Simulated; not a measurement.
Reactions of CH$_{3}$F$_{3}$OSn (`FC(F)(F)[O][SnH3]`).

Gas-phase electronic energies from the program, PBE0-D4/def2-TZVP geometries. CCSD(T)/CBS adds triple-zeta CCSD(T) − MP2 to the extrapolated MP2 energy (def2 sets, frozen cores). This one scheme is used for every species. Elements past krypton have def2 core potentials. For Br, Se, Sn outer-core shells are correlated without core-valence functions, which leaves a few kJ/mol of doubt a bond. Scalar relativity is left out up to krypton. One conformer a species, not always the lowest.

```json
{"reaction": "`FC(F)(F)[O][SnH3]` + H₂Se → `FC(F)(F)[SeH]` + `[OH][SnH3]`", "HF/CBS(def2) (kJ/mol)": "97"}
{"reaction": "`FC(F)(F)[O][SnH3]` + H₂Se → `[SeH][SnH3]` + `OC(F)(F)F`", "HF/CBS(def2) (kJ/mol)": "-36"}
{"reaction": "`FC(F)(F)[O][SnH3]` + `[OH][SnH]([F])[F]` → `[F][SnH]([F])[O]C(F)(F)F` + `[OH][SnH3]`", "HF/CBS(def2) (kJ/mol)": "29"}
{"reaction": "`FC(F)(F)[O][SnH3]` + `OBO` → `OB[O][SnH3]` + `OC(F)(F)F`", "HF/CBS(def2) (kJ/mol)": "12"}
{"reaction": "`FC(F)(F)[O][SnH3]` + HBr → `[Br][SnH3]` + `OC(F)(F)F`", "HF/CBS(def2) (kJ/mol)": "-76"}
{"reaction": "`FC(F)(F)[O][SnH3]` + `[AlH2][SH]` → `[AlH2][S][SnH3]` + `OC(F)(F)F`", "HF/CBS(def2) (kJ/mol)": "-21"}
{"reaction": "`FC(F)(F)[O][SnH3]` + `CB[SiH3]` → `[SiH3]B[CH2][SnH3]` + `OC(F)(F)F`", "HF/CBS(def2) (kJ/mol)": "54"}
```

Question: Give the CCSD(T)/CBS values in the same order. (Estimate.)

Answer: The calculation gave: 67, -37, 30, 11, -64, -28, 17 kJ/mol.

Largest T1 diagnostic: 0.015, for `[OH][SnH]([F])[F]`.

Wall times of runs on species here (2 to 13 atoms): PBE0-D4/def2-TZVP relaxation (16 runs), 2.5 to 94 s each on 2 to 4 threads, plus one NVIDIA H100 GPU for one of the runs; PBE0-D4/def2-TZVP vibrational analysis (13 runs), 3.5 s to 3.9 min each on 2 to 4 threads. They ran on various AMD EPYC, Arm Neoverse and Intel Xeon processors (where recorded). Some hosts and some GPUs were shared, so the times are rough. The program was a development build.
